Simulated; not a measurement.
The gradient vanishes at this geometry of GaF2.

```xyz
3

Ga     0.0000     0.0000     0.0000
F      0.0000     0.0000     1.8207
F      0.0000     0.0000    -1.8207
```
Charge 0, spin multiplicity 2.

### Question
A frequency calculation with PBE/def2-TZVP, unrestricted follows. What does it show?

### Answer
Saddle of order 2, 173i, 173i cm⁻¹. Vibrational wavenumbers (cm⁻¹): 173i, 173i, 502, 585. The lowest imaginary mode moves mainly F2, F3, Ga1. Stepping along it and relaxing lowers the energy by 45.6 kJ/mol: the bonds are kept, in a shape that is bent, 118° (that point against this one: sorted bond angles differing by up to 62°), and the point group is then C2v (minimum). At the final point <S²> = 0.75.
